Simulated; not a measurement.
Hs, configuration [Rn] 5f14 6d6 7s2. All-electron calculation, scalar-relativistic Kohn-Sham, PBE, spin-polarised, spherical densities, finite nucleus; open shells are filled with parallel spins first (spin-orbit coupling, left out, can overturn this in heavy ions); Fermi nuclear charge, rms radius 5.97 fm (estimated from 0.836 A^(1/3) + 0.57 fm). Program: a radial shooting solver on a logarithmic mesh with Libxc functionals.

Radial electron density D(r) = 4 pi r^2 rho(r):

```
   r/bohr * D(r) (the largest magnitude, 223, reaches the edge; | marks zero)
0.0006463 |       *
0.0007646 |         *
0.0009044 |           *
  0.00107 |             *
 0.001256 |                *
 0.001485 |                   *
 0.001757 |                      *
 0.002078 |                         *
 0.002439 |                             *
 0.002885 |                                *
 0.003413 |                                   *
 0.004005 |                                      *
 0.004738 |                                       *
 0.005604 |                                        *
  0.00663 |                                        *
  0.00778 |                                       *
 0.009203 |                                     *
  0.01089 |                                   *
  0.01288 |                                  *
  0.01511 |                                   *
  0.01788 |                                      *
  0.02115 |                                           *
  0.02502 |                                                 *
  0.02936 |                                                     *
  0.03473 |                                                      *
  0.04108 |                                                   *
  0.04821 |                                              *
  0.05703 |                                           *
  0.06746 |                                             *
   0.0798 |                                                  *
  0.09365 |                                                      *
   0.1108 |                                                   *
    0.131 |                                          *
    0.155 |                                    *
   0.1819 |                                     *
   0.2152 |                                         *
   0.2546 |                                       *
   0.2987 |                              *
   0.3534 |                    *
    0.418 |               *
   0.4945 |                *
   0.5803 |               *
   0.6865 |            *
    0.812 |         *
   0.9606 |      *
    1.127 |    *
    1.333 |   *
    1.577 | *
    1.866 | *
     2.19 |*
     2.59 |*
    3.064 *
    3.596 *
    4.254 *
    5.032 *
    5.952 *
    6.985 *
    8.263 *
    9.775 *
```

D(r) has 5 maxima, at r = 0.00588, 0.0331, 0.0952, 0.226, 0.523 bohr, and minima at 0.0131, 0.0584, 0.164, 0.439 bohr, inside which lie 1.78, 10.54, 30.35, 63.01 electrons.

Time and hardware: the run behind this took 0.51 s (wall time) on one thread (processor not recorded).
